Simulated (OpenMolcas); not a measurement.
Pa3+ among 6 point charges of -1.5 e arranged as an octahedron (Oh).

| Quantity | Value |
| --- | --- |
| Program | OpenMolcas 26.06 |
| Method | CASSCF |
| Basis | ANO-RCC-VDZP [8s7p5d3f1g] |
| Scalar Hamiltonian | DKH2, point nucleus |
| Active space | 2 electrons in 7 orbitals (5f) |
| State averaging | 2S+1 = 3 even, 21 roots; 2S+1 = 1 even, 28 roots kept (CI in the orbitals of an earlier block) |
| Spin-orbit coupling | state interaction with AMFI integrals over the reference wave functions |

All point charges move together. At R = 2.32 Å the width of the lowest J multiplet is 2438 cm-1, and at R = 2.7 Å it is 1236 cm-1.

Q: A third run gives 2037 cm-1. What distance was it run at?

A: With a power law R^-n the two known points give n = -ln(1236 / 2438) / ln(2.7 / 2.32) = 4.48. Then R = 2.32 × (2438 / 2037)^(1/4.48) = 2.415 Å. The run was at 2.42 Å, so the estimate is off by -0.005 Å.

Point charges carry no covalency, so the field is a model and not that of real ligands. No measured value stands beside these numbers.

Time and hardware: 3 timed runs behind this took 6.6 to 9.6 s of wall time each, on one thread of Arm Neoverse V1 or Arm Neoverse V2 (where recorded). Launch command: `OMP_NUM_THREADS=1 MOLCAS_MEM=2252 MOLCAS_PROJECT=a pymolcas a.inp > a.log`. Some hosts were shared, so the times are rough.
